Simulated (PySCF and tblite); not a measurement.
Computed ¹H and ¹³C shifts (ppm) of 4 molecules with 8 carbons each, averaged over conformers at 298.15 K: GIAO WP04/pcSseg-1 (IEF-PCM, chloroform) on PBE0-D3(BJ)/def2-SVP geometries, unscaled, against TMS (¹H), TMS (¹³C) at the same level; H on other atoms than carbon is left out (PySCF, tblite).

P. ¹H: 2.15 (3H), 2.07 (1H), 1.52 (2H), 1.45 (2H), 1.39 (1H), 1.28 (2H), 1.16 (2H), 1.11 (1H) ¹³C: 223.6 (1C), 54.5 (1C), 32.4 (2C), 31.1 (1C), 29.8 (1C), 29.7 (2C)
Q. ¹H: 7.23 (2H), 7.20 (2H), 7.18 (1H), 4.35 (2H), 2.85 (2H) ¹³C: 143.9 (1C), 136.0 (2C), 134.2 (2C), 132.9 (1C), 89.1 (1C), 40.6 (1C)
R. ¹H: 7.46 (2H), 7.38 (1H), 7.38 (2H), 1.87 (3H) ¹³C: 144.9 (1C), 136.2 (1C), 134.4 (2C), 131.8 (2C), 131.0 (1C), 29.9 (1C)
S. ¹H: 9.62 (1H), 8.03 (2H), 7.86 (2H) ¹³C: 196.2 (1C), 143.3 (1C), 141.7 (2C), 137.7 (2C), 123.4 (1C), 122.7 (1C)

The molecules:
1. 4-formylbenzonitrile, C₈H₅NO, SMILES N#Cc1ccc(C=O)cc1
2. C₈H₈F₂, SMILES CC(F)(F)c1ccccc1
3. PhCH2CH2F, C₈H₉F, SMILES FCCc1ccccc1
4. C₈H₁₄O, SMILES CC(=O)C1CCCCC1

Question: Which spectrum belongs to which molecule?

Answer: P is 4; Q is 3; R is 2; S is 1.

Assigned:
1. [N:1]#[C:2][c:3]1[cH:4][cH:5][c:6]([CH:7]=[O:8])[cH:9][cH:10]1: ¹³C: 196.2 (C7), 143.3 (C6), 141.7 (C4/C10), 137.7 (C5/C9), 123.4 (C2), 122.7 (C3) ppm.
2. [CH3:1][C:2]([F:3])([F:4])[c:5]1[cH:6][cH:7][cH:8][cH:9][cH:10]1: ¹³C: 144.9 (C5), 136.2 (C8), 134.4 (C7/C9), 131.8 (C6/C10), 131.0 (C2), 29.9 (C1) ppm.
3. [F:1][CH2:2][CH2:3][c:4]1[cH:5][cH:6][cH:7][cH:8][cH:9]1: ¹³C: 143.9 (C4), 136.0 (C5/C9), 134.2 (C6/C8), 132.9 (C7), 89.1 (C2), 40.6 (C3) ppm.
4. [CH3:1][C:2](=[O:3])[CH:4]1[CH2:5][CH2:6][CH2:7][CH2:8][CH2:9]1: ¹³C: 223.6 (C2), 54.5 (C4), 32.4 (C5/C9), 31.1 (C1), 29.8 (C7), 29.7 (C6/C8) ppm.

Unscaled shifts at such levels can be off by 15 ppm or more for ¹³C and 0.8 ppm for ¹H.

For scale, the study of N#Cc1ccc(C=O)cc1 took 2.4 min on 1 thread of Arm Neoverse N1, on a host shared with other jobs (rough), launched as `OMP_NUM_THREADS=1 python ens_run.py task.json out`.
